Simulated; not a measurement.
Po VI, configuration [Xe] 4f14 5d10 6s1 (the NIST ground configuration). Method: scalar-relativistic Kohn-Sham, SCAN, spin-polarised, spherical densities, finite nucleus; open shells are filled with parallel spins first (spin-orbit coupling, left out, can overturn this in heavy ions); meta-GGA in the generalised Kohn-Sham scheme; Fermi nuclear charge, rms radius 5.5628 fm; computed with a radial shooting solver on a logarithmic mesh with Libxc functionals.

Unscreened Slater integrals over Kohn-Sham orbitals (cm^-1). They are taken over the spin-up orbitals.

\begin{tabular}{lr}
integral & value \\ \hline
F0(6s,6s) & 107290 \\
F0(6s,5d) & 124890 \\
G2(6s,5d) & 25455 \\
F0(6s,5p) & 129780 \\
G1(6s,5p) & 11193 \\
F0(6s,5s) & 131990 \\
G0(6s,5s) & 6619.9 \\
F0(5d,5d) & 172490 \\
F2(5d,5d) & 91161 \\
F4(5d,5d) & 61392 \\
F0(5d,5p) & 189720 \\
F2(5d,5p) & 97576 \\
G1(5d,5p) & 119980 \\
G3(5d,5p) & 75111 \\
F0(5d,5s) & 197540 \\
G2(5d,5s) & 81997 \\
F0(5p,5p) & 214720 \\
F2(5p,5p) & 116180 \\
F0(5p,5s) & 227210 \\
G1(5p,5s) & 151920 \\
F0(5s,5s) & 243030 \\
\end{tabular}

Run time: the run behind this took 0.26 s of wall time on one thread (processor not recorded).
